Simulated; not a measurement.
Reaction (redistribution): `BrBBr` + `C[NH][GeH]([F])[O]C` → `COB(Br)Br` + `C[NH][GeH2][F]`

Program: an electronic-structure code. Geometries: PBE0-D4/def2-TZVP. ΔE: electronic, gas phase. CCSD(T)/CBS is the MP2 limit (def2-TZVPP, def2-QZVPP) plus CCSD(T) − MP2 in def2-TZVPP, frozen cores. Functionals use def2-TZVPP. B3LYP here is the variant with VWN-RPA as its local correlation; programs differ in this. For Br, Ge outer-core shells are correlated without core-valence functions, which leaves a few kJ/mol of doubt a bond. Scalar relativity is left out up to krypton. Each species was taken in one conformer, which may not be the lowest.

```json
{"level": "B2PLYP", "ΔE (kJ/mol)": "-90.8"}
{"level": "B3LYP", "ΔE (kJ/mol)": "-93.3"}
{"level": "SCS-MP2/def2-TZVPP", "ΔE (kJ/mol)": "-86.0"}
{"level": "CCSD/CBS(def2)", "ΔE (kJ/mol)": "-88.8"}
```

Q: What does CCSD(T)/CBS give? (Best estimate.)

A: the program gave: -89.5 kJ/mol. The listed levels differ from it by -1.3, -3.8, 3.5, 0.7 kJ/mol.

Largest T1 diagnostic among the species: 0.011.

In def2-TZVPP, CCSD(T) changes the Hartree–Fock value by −3.1 kJ/mol (the triples alone add −0.7 kJ/mol) and MP2 changes it by −5.3 kJ/mol.

CCSD(T)/CBS has its own doubt, a few kJ/mol and more with outer-core shells, so smaller differences from it don't rank the levels.

Wall-clock times of runs on species here (4 to 14 atoms): PBE0-D4/def2-TZVPP single point (4 runs), 1.1 to 2.9 s each on 2 to 4 threads, plus one NVIDIA H100 GPU for one of the runs; PBE0-D4/def2-TZVP vibrational analysis (3 runs), 28 s to 2.6 min each on 4 threads. They ran on AMD EPYC 7R13 or Arm Neoverse V1 (where recorded). Some hosts and some GPUs were shared, so the times are rough. The program was a development build.
